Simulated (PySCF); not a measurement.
Static polarisabilities and like-pair C6 coefficients by linear response at CAM-B3LYP/def2-SVPD (PySCF, frozen core in the response, non-relativistic, gas phase), PBE0-D3(BJ)/def2-SVP geometries, one conformer each; atomic units unless stated. Spin–orbit coupling is left out although an atom past zinc is present.

```json
{"species": "`CCC1=CCC(F)=C1`", "electrons": "60", "α": "81.0"}
{"species": "`C[N]([GeH3])CCN`", "electrons": "76", "α": "86.7"}
{"species": "`O=c1ccscc1`", "electrons": "58", "α": "80.6"}
{"species": "`C=C(NC(C)=O)[Se]C`", "electrons": "88", "α": "102.9"}
```

Problem. Estimate each like-pair C6, largest first.

Solution. 
| species | C6 | ω̄ = 4·C6/(3α²) (eV) |
| --- | --- | --- |
| `C=C(NC(C)=O)[Se]C` | 3971 | 13.6 |
| `C[N]([GeH3])CCN` | 3007 | 14.5 |
| `CCC1=CCC(F)=C1` | 2747 | 15.2 |
| `O=c1ccscc1` | 2335 | 13.0 |

The order is that of α. London's effective excitation energy ω̄ runs from 13.0 to 15.2 eV here.

Timing: 4 timed runs behind this (TDDFT CAM-B3LYP/def2-SVPD; inputs of 11 to 18 atoms) needed 58 s to 1.8 min of wall time each, on one thread of Arm Neoverse V1 or Arm Neoverse V2 (where recorded). Some hosts were shared with other jobs, which can slow a run.
